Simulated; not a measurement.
Isoelectronic series with 53 electrons, all held in the configuration [Kr] 4d10 4f7, which need not be the ground one along the series. All-electron calculation, Dirac Kohn-Sham, PBEsol, spin-unpolarised, spherical densities, finite nucleus; open shells are shared between the two j in proportion to 2j + 1; Fermi nuclear charge, rms radius of each element as measured or else 0.836 A^(1/3) + 0.57 fm. Program: a radial shooting solver on a logarithmic mesh with Libxc functionals. Total energies (hartree) and mean radii <r> (bohr):

ion,E (hartree),4f7/2,4f5/2,4d5/2
Ir24+,-17599.5422,0.4436,0.4398,0.4497
At32+,-22390.1879,0.3641,0.3604,0.3816
Np40+,-27933.2315,0.3104,0.3065,0.3314
Md48+,-34333.1325,0.2712,0.2671,0.2929
Mt56+,-41742.4322,0.2411,0.2369,0.2623
Ts64+,-50394.3726,0.2172,0.2128,0.2374

Timing: 6 timed runs behind this needed 0.12 to 0.13 s of wall time each (median 0.12 s), on one thread (processor not recorded).
